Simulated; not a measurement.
Reaction (formal exchange of groups at a C–Si bond): `CO[SiH](Cl)C#N` + `C[SiH2][GeH3]` → `C[SiH]([GeH3])C#N` + `CO[SiH2]Cl`

Isolated molecules relaxed with PBE0-D4/def2-TZVP; ΔE leaves out vibrations. CBS: MP2 limit from def2 TZ/QZ plus the TZ coupled-cluster correction, frozen cores. DFT in def2-TZVPP. HSE06 is defined as in plane-wave codes. For Ge outer-core shells are correlated without core-valence functions, which leaves a few kJ/mol of doubt a bond. Scalar relativity is left out up to krypton. Each species was taken in one conformer, which may not be the lowest.

**Question.** Is it downhill or uphill in electronic energy at CCSD(T)/CBS, and by how much? (Estimate.)

**Answer.** The calculation gave: Downhill: ΔE = -0.06 eV.

**Question.** What do these levels give: PBE-D4, r2SCAN-D4, PBE0-D4, HSE06-D4, CAM-B3LYP-D4, ωB97M-V, PBE, revPBE, BHLYP, RPA@PBE/def2-TZVPP, HF/def2-SVP, HF/CBS(def2)? (Best estimate.)

**Answer.** The calculation gave: PBE-D4 -0.06, r2SCAN-D4 -0.05, PBE0-D4 -0.06, HSE06-D4 -0.06, CAM-B3LYP-D4 -0.06, ωB97M-V -0.05, PBE -0.06, revPBE -0.07, BHLYP -0.07, RPA@PBE/def2-TZVPP -0.04, HF/def2-SVP -0.06, HF/CBS(def2) -0.08 eV.

**Question.** What do rigid-rotor, harmonic-oscillator terms from PBE0-D4/def2-TZVP frequencies (298.15 K, 1 bar) make of the CCSD(T)/CBS value? (An estimate is asked.)

**Answer.** The program gave: ΔZPE = +0.01 eV, ΔH = -0.05 eV, ΔS = 1 J/(mol·K), ΔG = -0.05 eV.

Largest T1 diagnostic among the species: 0.012.

At CCSD(T), def2-SVP lies +0.05 eV from the extrapolated value and def2-TZVPP +0.01 eV. Leaving LDA and LC-ωPBE aside and taking each functional with its dispersion term where it has one, the values, not all of them listed here, spread over 0.04 eV, from BHLYP-D4 to B97M-V.

Wall times of runs on species here (9 to 12 atoms): PBE-D4/def2-TZVPP single point (4 runs), 1.7 to 3.3 s each; PBE0-D4/def2-TZVPP single point (4 runs), 1.9 to 5.5 s each; B97M-V/def2-TZVPP single point (4 runs), 6.5 to 12 s each; PBE0-D4/def2-TZVP vibrational analysis (4 runs), 82 s to 5.5 min each. They ran on 2 to 4 threads of Arm Neoverse V1 or Arm Neoverse V2 (where recorded). Some hosts were shared, so the times are rough. The program was a development build.
